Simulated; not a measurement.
Neutral niobium, 41 electrons, occupied as [Ar] 3d10 4s2 4p5.5 4d4 5s1 5p0.5 (fractional occupations, a model configuration).

Calculated with a radial shooting solver on a logarithmic mesh with Libxc functionals: scalar-relativistic Kohn-Sham, PBEsol, spin-unpolarised, spherical densities, finite nucleus; Fermi nuclear charge, rms radius 4.324 fm.

Energy parts (eV):
part                       energy
total                 -103860.884
kinetic                106926.919
electron-nucleus      -250168.779
Hartree                 42547.637
exchange-correlation    -3166.660

Orbitals (lengths in bohr, moments of r in powers of bohr):
orbital  occ.  eigenvalue (eV)      <r>   <1/r>
1s          2        -18799.72  0.03611   42.38
2s          2        -2632.724   0.1581   9.521
2p          6        -2351.752   0.1378   9.270
3s          2        -441.7878   0.4435   3.250
3p          6        -349.9428   0.4460   3.090
3d         10        -199.6533   0.4330   2.855
4s          2         -61.0612    1.154   1.179
4p        5.5         -37.0282    1.293   1.039
4d          4          -4.8121    2.042  0.6688
5s          1          -4.8355    3.549  0.3610
5p        0.5          -1.6032    5.002  0.2551

The highest occupied level is 5p at -1.603 eV. The density falls to 0.001 e/bohr^3 at r = 4.94 bohr.

Timing: the calculation behind this took 0.14 s on one thread (processor not recorded).
